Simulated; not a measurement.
The lawrencium ion Lr+, 102 electrons, occupied as [Xe] 4f14 5d10 5f14 6s1.5 6p6 7s2 6f0.5 (fractional occupations, a model configuration).

Calculated with a radial shooting solver on a logarithmic mesh with Libxc functionals: Dirac Kohn-Sham, LDA (Slater exchange, Perdew-Zunger correlation), spin-unpolarised, spherical densities, finite nucleus; open shells fill j = l - 1/2 first; Fermi nuclear charge, rms radius 5.95 fm (estimated from 0.836 A^(1/3) + 0.57 fm).

Energy parts (Ry):
| part | energy |
|---|---|
| total | -75413.4720 |
| kinetic | 99204.6723 |
| electron-nucleus | -201023.9340 |
| Hartree | 27557.0453 |
| exchange-correlation | -1151.2556 |

Orbitals (lengths in bohr, moments of r in powers of bohr):
orbital,occ.,eigenvalue (Ry),<r^4>,<r>
1s1/2,2,-11256.82,1.050e-07,0.01144
2s1/2,2,-2200.020,0.00001334,0.04707
2p1/2,2,-2134.708,7.280e-06,0.03734
2p3/2,4,-1633.232,0.00001721,0.04919
3s1/2,2,-575.2119,0.0004747,0.1234
3p1/2,2,-544.2161,0.0003914,0.1150
3p3/2,4,-425.3268,0.0007293,0.1361
3d3/2,4,-376.4027,0.0004476,0.1165
3d5/2,6,-354.0998,0.0005295,0.1225
4s1/2,2,-156.3764,0.009147,0.2658
4p1/2,2,-141.7158,0.009004,0.2621
4p3/2,4,-108.9991,0.01556,0.3020
4d3/2,4,-85.86055,0.01530,0.2948
4d5/2,6,-80.15851,0.01761,0.3060
4f5/2,6,-49.63755,0.01576,0.2873
4f7/2,8,-48.02547,0.01684,0.2927
5s1/2,2,-37.37065,0.1441,0.5357
5p1/2,2,-31.16201,0.1636,0.5495
5p3/2,4,-22.41610,0.2881,0.6329
5d3/2,4,-13.33371,0.4294,0.6865
5d5/2,6,-12.05419,0.5055,0.7146
5f5/2,6,-1.96411,2.573,0.9651
5f7/2,8,-1.76569,3.025,0.9972
6s1/2,1.5,-6.16457,3.377,1.171
6p1/2,2,-4.25137,5.225,1.291
6p3/2,4,-2.85202,11.38,1.561
6d3/2,0,-0.91099,69.06,2.326
6d5/2,0,-0.82914,88.56,2.475
6f5/2,0.5,-0.15367,14730,9.331
6f7/2,0,-0.15335,14900,9.367
7s1/2,2,-1.05318,150.2,3.006
7p1/2,0,-0.69418,332.4,3.629
7p3/2,0,-0.54640,667.6,4.324
7f5/2,0,-0.07828,136300,16.09
7f7/2,0,-0.07798,138200,16.16

The highest occupied level is 6f5/2 at -2.091 eV. The configuration is held as typed, so some empty levels lie below it. Summed over all electrons, <r^2> = 115.1 bohr^2, which gives a Langevin (diamagnetic) susceptibility term of -91.1 x 10^-6 cm^3/mol.

The run behind this took 0.33 s (wall time) on one thread (processor not recorded).
